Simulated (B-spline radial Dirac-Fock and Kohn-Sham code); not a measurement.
**Scattering functions of Hs³⁹⁺**

System: the Hs³⁹⁺ ion, [Xe] 4f14 5d1 (predicted ground configuration).

Input file task.json (cfg lists n, l and occupation; rrms is the nuclear radius in fm):

```json
{"items": [{
  "Z": 108,
  "q": 39,
  "cfg": [[1, 0, 2], [2, 0, 2], [2, 1, 6], [3, 0, 2], [3, 1, 6], [3, 2, 10], [4, 0, 2], [4, 1, 6], [4, 2, 10], [4, 3, 14], [5, 0, 2], [5, 1, 6], [5, 2, 1]],
  "A": 269,
  "rrms": 5.9666,
  "do": ["scatter"],
  "s": [0.0, 0.05, 0.1, 0.15, 0.2, 0.25, 0.3, 0.35, 0.4, 0.45, 0.5, 0.6, 0.7, 0.8, 0.9, 1.0, 1.1, 1.2, 1.4, 1.6, 1.8, 2.0, 2.5, 3.0, 3.5, 4.0, 5.0, 6.0],
  "pz": [0, 0.1, 0.14, 0.2, 0.28, 0.39, 0.55, 0.78, 1.1, 1.5, 2.2, 3.1, 4.3, 6.1, 8.6, 12.0, 17.0, 24.0, 34.0, 47.0, 67.0],
  "hv_scatter": [2000, 5000, 8047.8, 20000, 50000, 100000, 200000, 1000000]
}]}
```

Launch: `python xray_run.py task.json out`

Method: Dirac-Fock densities. Computed with an atomic code on a B-spline grid. f₀ is the Fourier transform of the spherical electron density, S the Waller-Hartree incoherent function, and s = sin θ/λ.

```tsv
s (Å⁻¹)	f₀	S
0	69.000	0.000
0.05	68.900	0.085
0.1	68.602	0.336
0.15	68.111	0.745
0.2	67.434	1.298
0.25	66.583	1.980
0.3	65.569	2.770
0.35	64.409	3.648
0.4	63.118	4.595
0.45	61.716	5.592
0.5	60.219	6.623
0.6	57.017	8.738
0.7	53.655	10.868
0.8	50.261	12.975
0.9	46.936	15.039
1	43.757	17.046
1.1	40.771	18.978
1.2	38.004	20.814
1.4	33.139	24.156
1.6	29.090	27.066
1.8	25.721	29.650
2	22.912	32.021
2.5	17.841	37.392
3	14.825	42.155
3.5	12.935	46.234
4	11.463	49.512
5	8.849	54.114
6	6.854	57.227
```

f₀ starts at the number of electrons, 69, and has fallen to half at s ≈ 1.34 Å⁻¹. The sum of ⟨r²⟩ over the electrons is 5.426 bohr².
